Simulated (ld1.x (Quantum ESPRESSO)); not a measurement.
**Building the PAW potential for gold (revPBE, scalar-relativistic).**

Input for ld1.x (Quantum ESPRESSO) 7.5:

```
&input
   title='Au', zed=79., rel=1, dft='REVPBE', iswitch=3,
   config='[Xe] 4f14 5d10 5f-2 6s0 6p1',
   nld=4, rlderiv=4.25, eminld=-3.0, emaxld=5.0, deld=0.02
 /
 &inputp
   pseudotype=3, lpaw=.true., tm=.true., lloc=-1, rcloc=3.05,
   nlcc=.true., rcore=1.15,
   which_augfun='BESSEL', rmatch_augfun=1.20,
   file_pseudopw='Au.UPF', file_wfcaegen='ae.wfc', file_wfcncgen='nc.wfc', file_beta='beta', file_chi='chi', file_wfcusgen='us.wfc'
 /
8
6S  1  0   0.00   0.00  1.95  2.60  0.0
6S  1  0   0.00   2.85  1.95  2.60  0.0
6P  2  1   1.00   0.00  3.05  3.90  0.0
6P  2  1   0.00   1.40  3.05  3.90  0.0
5D  3  2  10.00   0.00  1.35  1.85  0.0
5D  3  2   0.00   0.50  1.35  1.85  0.0
5F  4  3  -2.00   0.45  2.20  2.85  0.0
5F  4  3  -2.00   1.20  2.20  2.85  0.0
 &test
   configts(1)='5d10 6s0 6p1'
 /
```

Command:

```bash
ld1.x < Au.in > Au.out
```

Resulting log (shortened: banner, matrices, multipoles, cross overlaps and the repeated all-electron block are left out):

```
Program LD1 v.7.5
     --------------------------- All-electron run ----------------------------

     Au
     scalar relativistic calculation

     atomic number is 79.00
     dft =REVPBE   lsd =0 sic =0 latt =0  beta=0.20 tr2=1.0E-14
     Exchange-correlation= REVPBE
                           (   1   4   4   4   0   0   0)
     mesh =1279 r(mesh) = 100.03820 a.u. xmin = -7.00 dx = 0.01250
     1 Ry =  13.60569312 eV, c = 137.03599908

     n l     nl                  e(Ry)          e(Ha)          e(eV)
     1 0     1S 1( 2.00)     -5938.1478     -2969.0739    -80792.6169
     2 0     2S 1( 2.00)     -1047.8298      -523.9149    -14256.4506
     2 1     2P 1( 6.00)      -905.6685      -452.8342    -12322.2476
     3 0     3S 1( 2.00)      -247.4347      -123.7173     -3366.5203
     3 1     3P 1( 6.00)      -206.2102      -103.1051     -2805.6325
     4 0     4S 1( 2.00)       -53.8315       -26.9158      -732.4155
     4 1     4P 1( 6.00)       -40.3178       -20.1589      -548.5516
     3 2     3D 1(10.00)      -162.2380       -81.1190     -2207.3607
     5 0     5S 1( 2.00)        -8.1211        -4.0605      -110.4930
     5 1     5P 1( 6.00)        -4.5540        -2.2770       -61.9610
     4 2     4D 1(10.00)       -24.1087       -12.0543      -328.0153
     4 3     4F 1(14.00)        -6.1159        -3.0579       -83.2107
     5 2     5D 1(10.00)        -0.6597        -0.3298        -8.9750
     6 0     6S 1( 0.00)        -0.5327        -0.2664        -7.2481
     6 1     6P 1( 1.00)        -0.1278        -0.0639        -1.7382

     final scf error:  4.5E-15 reached in  35 iterations

     Etot =  -38024.149533 Ry,  -19012.074766 Ha, -517344.909808 eV

     Ekin =   42556.798089 Ry,   21278.399045 Ha,  579014.735101 eV
     Encl =  -94615.833833 Ry,  -47307.916916 Ha,-1287313.999706 eV
     Eh   =   14760.094304 Ry,    7380.047152 Ha,  200821.313561 eV
     Exc  =    -725.208093 Ry,    -362.604046 Ha,   -9866.958764 eV

     normalization and overlap integrals

     s(1S/1S) =  1.000000  <r> =   0.0169  <r2> =    0.0004  r(max) =   0.0104
     s(2S/2S) =  1.000000  <r> =   0.0711  <r2> =    0.0060  r(max) =   0.0604
     s(2P/2P) =  1.000000  <r> =   0.0642  <r2> =    0.0050  r(max) =   0.0501
     s(3S/3S) =  1.000000  <r> =   0.1838  <r2> =    0.0386  r(max) =   0.1704
     s(3P/3P) =  1.000000  <r> =   0.1851  <r2> =    0.0397  r(max) =   0.1683
     s(4S/4S) =  1.000000  <r> =   0.4070  <r2> =    0.1869  r(max) =   0.3841
     s(4P/4P) =  1.000000  <r> =   0.4335  <r2> =    0.2136  r(max) =   0.4038
     s(3D/3D) =  1.000000  <r> =   0.1677  <r2> =    0.0329  r(max) =   0.1378
     s(5S/5S) =  1.000000  <r> =   0.9275  <r2> =    0.9655  r(max) =   0.8441
     s(5P/5P) =  1.000000  <r> =   1.0736  <r2> =    1.3046  r(max) =   0.9565
     s(4D/4D) =  1.000000  <r> =   0.4583  <r2> =    0.2427  r(max) =   0.4088
     s(4F/4F) =  1.000000  <r> =   0.4987  <r2> =    0.3016  r(max) =   0.3746
     s(5D/5D) =  1.000000  <r> =   1.5913  <r2> =    3.0453  r(max) =   1.2129
     s(6S/6S) =  1.000000  <r> =   2.7724  <r2> =    8.8466  r(max) =   2.2661
     s(6P/6P) =  1.000000  <r> =   4.6272  <r2> =   25.7319  r(max) =   3.4231

     ------------------------ End of All-electron run ------------------------

     --------------------- Generating PAW atomic setup --------------------

      Generating local potential from pseudized AE potential:
      Matching radius rcloc =   3.0500

      Local pseudo, rcloc= 3.021 Estimated cut-off energy=     2.72 Ry

      Computing core charge for nlcc:

       r > 1.15 : true rho core
       r < 1.15 : rho core = a sin(br)/r    a=  14.90  b=   2.23

      Integrated core pseudo-charge :  11.01
      Wfc-us  6S rcutus= 2.600  Estimated cut-off energy=     6.88 Ry
      Wfc-us  6S rcutus= 2.600  Estimated cut-off energy=    14.80 Ry
      Wfc-us  6P rcutus= 3.879  Estimated cut-off energy=     5.06 Ry
      Wfc-us  6P rcutus= 3.879  Estimated cut-off energy=    10.53 Ry
      Wfc-us  5D rcutus= 1.832  Estimated cut-off energy=    34.59 Ry
      Wfc-us  5D rcutus= 1.832  Estimated cut-off energy=    41.87 Ry
      Wfc-us  5F rcutus= 2.874  Estimated cut-off energy=    17.20 Ry
      Wfc-us  5F rcutus= 2.874  Estimated cut-off energy=    18.03 Ry

     Required augmentation: BESSEL   radius:    1.200000
     Suggested rho cutoff for augmentation: 105.08 Ry

     Estimated PAW energy = -775.306808 Ryd

     ------------------- End of pseudopotential generation -------------------

     Computing logarithmic derivative in   4.26022
     Computing logarithmic derivative in   4.26022
     Computing the partial wave expansion
     R is outside the sphere for l=    0 j= 0.00
     R is outside the sphere for l=    0 j= 0.00
     R is outside the sphere for l=    1 j= 0.00
     R is outside the sphere for l=    1 j= 0.00
     R is outside the sphere for l=    2 j= 0.00
     R is outside the sphere for l=    2 j= 0.00
     R is outside the sphere for l=    3 j= 0.00
     R is outside the sphere for l=    3 j= 0.00

     ---------------------- Testing the pseudopotential ----------------------

     Au
     scalar relativistic calculation

     atomic number is 79.00   valence charge is 11.00
     dft = SLA  PW   REVX PBC   lsd =0 sic =0 latt =0  beta=0.20 tr2=1.0E-14
     mesh =1279 r(mesh) = 100.03820 xmin = -7.00 dx = 0.01250

     n l     nl             e AE (Ry)        e PS (Ry)    De AE-PS (Ry)
     3 2     5D   1(10.00)       -0.65965       -0.65965        0.00000
     1 0     6S   1( 0.00)       -0.53273       -0.53273        0.00000
     2 1     6P   1( 1.00)       -0.12775       -0.12775        0.00000

     eps = 8.1E-17  iter =  3

     Etot =  -38024.149533 Ry,  -19012.074766 Ha, -517344.909808 eV
     Etotps =  -775.306809 Ry,    -387.653405 Ha,  -10548.586524 eV

     Ekin =     161.550175 Ry,      80.775087 Ha,    2198.002099 eV
     Encl =    -274.307585 Ry,    -137.153793 Ha,   -3732.144829 eV
     Ehrt =      62.658694 Ry,      31.329347 Ha,     852.514957 eV
     Ecxc =    -725.208092 Ry,    -362.604046 Ha,   -9866.958750 eV
     (Ecc =     -17.938397 Ry,      -8.969199 Ha,    -244.064330 eV)

     ---------------------- End of pseudopotential test ----------------------
```

Generation and configuration tests took about 3.2 s on one core of a shared server CPU.

Transferability test of the new file with ld1.x, input:

```
&input
   title='Au', zed=79., rel=1, dft='REVPBE', iswitch=2,
   config='[Xe] 4f14 5d10 5f-2 6s0 6p1'
 /
 &test
   file_pseudo='Au.UPF', nconf=8,
   configts(1)='5d10 6s0 6p1',
   configts(2)='5d10 6s1 6p0',
   configts(3)='5d10 6s0 6p0',
   configts(4)='5d9 6s0 6p0',
   configts(5)='5d8 6s0 6p0',
   configts(6)='5d7 6s0 6p0',
   configts(7)='5d9 6s1 6p0',
   configts(8)='5d9 6s1 6p1'
 /
```

```bash
ld1.x < Au.test.in > Au.test.out
```

Pseudopotential blocks of its output, shortened (energy terms left out; the distinct warnings before each block abridged to one line each):

```
     ---------------------- Testing the pseudopotential ----------------------

     n l     nl             e AE (Ry)        e PS (Ry)    De AE-PS (Ry)
     3 2     5D   1(10.00)       -0.65965       -0.65965        0.00000
     1 0     6S   1( 0.00)       -0.53273       -0.53273        0.00000
     2 1     6P   1( 1.00)       -0.12775       -0.12775        0.00000

     eps = 8.1E-17  iter =  3

     Etot =  -38024.149533 Ry,  -19012.074766 Ha, -517344.909808 eV
     Etotps =  -775.306809 Ry,    -387.653405 Ha,  -10548.586524 eV

     ---------------------- End of pseudopotential test ----------------------

          ---------------------- Testing the pseudopotential ----------------------

     n l     nl             e AE (Ry)        e PS (Ry)    De AE-PS (Ry)
     3 2     5D   1(10.00)       -0.50034       -0.50038        0.00004
     1 0     6S   1( 1.00)       -0.41545       -0.41547        0.00002
     2 1     6P   1( 0.00)       -0.05479       -0.05482        0.00002

     eps = 3.6E-16  iter = 11

     Etot =  -38024.533135 Ry,  -19012.266567 Ha, -517350.128979 eV
     Etotps =  -775.690529 Ry,    -387.845264 Ha,  -10553.807294 eV
     dEtot_ae =      -0.383602 Ry
     dEtot_ps =      -0.383720 Ry,   Delta E=       0.000118 Ry

     ---------------------- End of pseudopotential test ----------------------

          ---------------------- Testing the pseudopotential ----------------------

     n l     nl             e AE (Ry)        e PS (Ry)    De AE-PS (Ry)
     3 2     5D   1(10.00)       -1.12013       -1.12010       -0.00003
     1 0     6S   1( 0.00)       -0.96047       -0.96022       -0.00025
     2 1     6P   1( 0.00)       -0.48852       -0.48810       -0.00042

     eps = 6.0E-16  iter = 10

     Etot =  -38023.850998 Ry,  -19011.925499 Ha, -517340.848035 eV
     Etotps =  -775.008281 Ry,    -387.504141 Ha,  -10544.524841 eV
     dEtot_ae =       0.298535 Ry
     dEtot_ps =       0.298528 Ry,   Delta E=       0.000007 Ry

     ---------------------- End of pseudopotential test ----------------------

          ---------------------- Testing the pseudopotential ----------------------

     n l     nl             e AE (Ry)        e PS (Ry)    De AE-PS (Ry)
     3 2     5D   1( 9.00)       -2.00288       -2.00941        0.00653  !
     1 0     6S   1( 0.00)       -1.66100       -1.66217        0.00117
     2 1     6P   1( 0.00)       -1.06737       -1.06851        0.00114

     eps = 1.5E-15  iter =  7

     Etot =  -38022.298515 Ry,  -19011.149257 Ha, -517319.725421 eV
     Etotps =  -773.452915 Ry,    -386.726458 Ha,  -10523.363009 eV
     dEtot_ae =       1.851018 Ry
     dEtot_ps =       1.853894 Ry,   Delta E=      -0.002876 Ry

     ---------------------- End of pseudopotential test ----------------------

          ---------------------- Testing the pseudopotential ----------------------

     n l     nl             e AE (Ry)        e PS (Ry)    De AE-PS (Ry)
     3 2     5D   1( 8.00)       -2.98032       -3.00153        0.02121  !
     1 0     6S   1( 0.00)       -2.43280       -2.43991        0.00711  !
     2 1     6P   1( 0.00)       -1.72925       -1.73855        0.00930  !

     eps = 2.9E-15  iter = 10

     Etot =  -38019.814532 Ry,  -19009.907266 Ha, -517285.929113 eV
     Etotps =  -770.955270 Ry,    -385.477635 Ha,  -10489.380819 eV
     dEtot_ae =       4.335001 Ry
     dEtot_ps =       4.351539 Ry,   Delta E=      -0.016538 Ry

     ---------------------- End of pseudopotential test ----------------------

          Warning: n=3, l=2 expected 0 nodes, found 1
     ---------------------- Testing the pseudopotential ----------------------

     n l     nl             e AE (Ry)        e PS (Ry)    De AE-PS (Ry)
     3 2     5D   1( 7.00)       -4.03579       -4.08149        0.04571  !
     1 0     6S   1( 0.00)       -3.26439       -3.28441        0.02003  !
     2 1     6P   1( 0.00)       -2.45821       -2.49217        0.03396  !

     eps = 7.9E-15  iter =  9

     Etot =  -38016.313398 Ry,  -19008.156699 Ha, -517238.293764 eV
     Etotps =  -767.420586 Ry,    -383.710293 Ha,  -10441.288989 eV
     dEtot_ae =       7.836135 Ry
     dEtot_ps =       7.886223 Ry,   Delta E=      -0.050089 Ry

     ---------------------- End of pseudopotential test ----------------------

          ---------------------- Testing the pseudopotential ----------------------

     n l     nl             e AE (Ry)        e PS (Ry)    De AE-PS (Ry)
     3 2     5D   1( 9.00)       -1.29391       -1.29781        0.00390
     1 0     6S   1( 1.00)       -1.04524       -1.04620        0.00097
     2 1     6P   1( 0.00)       -0.53575       -0.53661        0.00086

     eps = 1.0E-15  iter = 12

     Etot =  -38023.647128 Ry,  -19011.823564 Ha, -517338.074238 eV
     Etotps =  -774.802914 Ry,    -387.401457 Ha,  -10541.730679 eV
     dEtot_ae =       0.502405 Ry
     dEtot_ps =       0.503895 Ry,   Delta E=      -0.001490 Ry

     ---------------------- End of pseudopotential test ----------------------

          ---------------------- Testing the pseudopotential ----------------------

     n l     nl             e AE (Ry)        e PS (Ry)    De AE-PS (Ry)
     3 2     5D   1( 9.00)       -0.80575       -0.80781        0.00206
     1 0     6S   1( 1.00)       -0.59291       -0.59359        0.00068
     2 1     6P   1( 1.00)       -0.14771       -0.14813        0.00043

     eps = 4.2E-15  iter = 18

     Etot =  -38023.980118 Ry,  -19011.990059 Ha, -517342.604801 eV
     Etotps =  -775.136731 Ry,    -387.568365 Ha,  -10546.272489 eV
     dEtot_ae =       0.169415 Ry
     dEtot_ps =       0.170078 Ry,   Delta E=      -0.000663 Ry

     ---------------------- End of pseudopotential test ----------------------
```
